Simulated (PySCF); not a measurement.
Job file and geometry (Å, from GFN2-xTB) of an NMR shielding run on `C=C1[SiH2]O[SiH2][Si@]1(C)Cl`, C₃H₉ClOSi₃, GIAO PBE0/pcSseg-1 NMR shielding, non-relativistic, gas phase in PySCF 2.14.0, density-fitted response routines; density fitting, a coarse starting grid and PySCF grid level 2 are the driver's defaults:

```
$ OMP_NUM_THREADS=1 python probes_run.py task.json out

{"job": {"kind": "nmr", "xc": "PBE0", "basis": "pcSseg-1"}, "charge": 0, "multiplicity": 1}
C      0.663408     2.240872     0.467788
C     -0.054842     1.127391     0.373680
Si    -1.821647     1.058006    -0.311739
O     -2.232732    -0.511745    -0.113574
Si    -1.395994    -1.767601     0.530082
Si     0.564314    -0.601319     0.931347
C      2.104228    -1.087388    -0.090107
Cl     1.177092    -0.481120     2.883826
H      1.664411     2.253193     0.875006
H      0.283833     3.200059     0.146384
H     -2.776505     1.836385     0.470931
H     -1.873841     1.311399    -1.748982
H     -1.358401    -2.772687    -0.534196
H     -2.218270    -2.230605     1.646912
H      1.871927    -1.168595    -1.147460
H      2.895125    -0.350615     0.021241
H      2.500897    -2.043600     0.238412
```

Task: What does the program print?

Result: 
```
coarse grid: 16424 points
cycle   1  E = -1522.7339916691  dE =  8.801e-01  |g| = 8.722e-01  |ddm| = 3.945e+00
cycle   2  E = -1522.4719462658  dE =  2.620e-01  |g| = 1.439e+00  |ddm| = 2.228e+00
cycle   3  E = -1522.8782927961  dE = -4.063e-01  |g| = 1.721e-01  |ddm| = 1.682e+00
cycle   4  E = -1522.8842665920  dE = -5.974e-03  |g| = 5.339e-02  |ddm| = 2.280e-01
cycle   5  E = -1522.8849619856  dE = -6.954e-04  |g| = 9.372e-03  |ddm| = 5.973e-02
cycle   6  E = -1522.8849853466  dE = -2.336e-05  |g| = 2.770e-03  |ddm| = 1.655e-02
cycle   7  E = -1522.8849869224  dE = -1.576e-06  |g| = 7.753e-04  |ddm| = 3.897e-03
final grid: 140704 points
cycle   8  E = -1522.9398585080  dE = -2.343e-05  |g| = 9.317e-03  |ddm| = 2.242e-02
cycle   9  E = -1522.9398389018  dE =  1.961e-05  |g| = 1.346e-02  |ddm| = 1.937e-02
cycle  10  E = -1522.9398753817  dE = -3.648e-05  |g| = 1.506e-03  |ddm| = 1.275e-02
cycle  11  E = -1522.9398757893  dE = -4.076e-07  |g| = 3.347e-04  |ddm| = 1.608e-03
cycle  12  E = -1522.9398758152  dE = -2.587e-08  |g| = 7.074e-05  |ddm| = 3.821e-04
cycle  13  E = -1522.9398758161  dE = -9.090e-10  |g| = 3.582e-05  |ddm| = 9.274e-05
cycle  14  E = -1522.9398758164  dE = -3.106e-10  |g| = 9.987e-06  |ddm| = 4.224e-05
converged SCF energy = -1522.9398758164

GIAO shielding tensors (ppm)
atom      isotropic    diamagn.    paramagn.     s11        s22        s33       span
  0 C       34.207     252.110    -217.902    -92.154     22.999    171.778    263.932
  1 C       27.428     270.575    -243.147    -71.001    -11.632    164.917    235.919
  2 Si     372.784     881.185    -508.401    332.685    345.142    440.524    107.839
  3 O      320.167     400.109     -79.943    227.145    349.207    384.148    157.003
  4 Si     369.848     879.547    -509.699    322.875    341.213    445.456    122.582
  5 Si     340.177     880.808    -540.631    316.719    338.276    365.537     48.818
  6 C      180.671     254.092     -73.421    168.850    180.667    192.495     23.645
  7 Cl     962.002    1148.864    -186.862    898.893    969.719   1017.393    118.500
  8 H       24.630      31.472      -6.842     20.472     23.530     29.887      9.415
  9 H       24.707      30.397      -5.689     21.725     23.683     28.713      6.988
 10 H       26.411      29.092      -2.681     22.962     24.539     31.733      8.771
 11 H       26.488      29.994      -3.506     23.035     24.572     31.858      8.823
 12 H       26.262      29.176      -2.914     22.857     24.747     31.180      8.323
 13 H       26.160      28.362      -2.201     22.661     24.653     31.167      8.506
 14 H       31.427      32.565      -1.138     26.872     28.600     38.809     11.938
 15 H       30.853      31.128      -0.275     26.795     28.962     36.801     10.006
 16 H       31.092      29.457       1.635     27.010     28.427     37.840     10.830
```

Task: Turn these shieldings into chemical shifts. Shifts are taken against calculated references (same method and geometry level): ¹³C (σ = 186.93 ppm), ²⁹Si (σ = 349.16 ppm), ¹H (σ = 31.72 ppm) against TMS; ¹⁷O (σ = 336.08 ppm) vs H2O; HCl for ³⁵Cl (σ = 949.78 ppm).

Result: Averaging equivalent atoms: C 1: 159.5; C 0: 152.7; C 6: 6.3; Si 5: 9.0; Si 4: -20.7; Si 2: -23.6; O 3: 15.9; Cl 7: -12; H 8: 7.09; H 9: 7.01; H 13: 5.56; H 12: 5.46; H 10: 5.31; H 11: 5.23; H 14/15/16: 0.59 ppm. Experimental scales use liquid or dissolved standards, which lie at an offset from isolated H2O (liquid H2O: subtract about 36 ppm).

Size and cost of the density-fitted run: 209 basis functions, 52 s wall time on 1 thread of an Intel Xeon, shared host; peak memory 0.95 GiB.
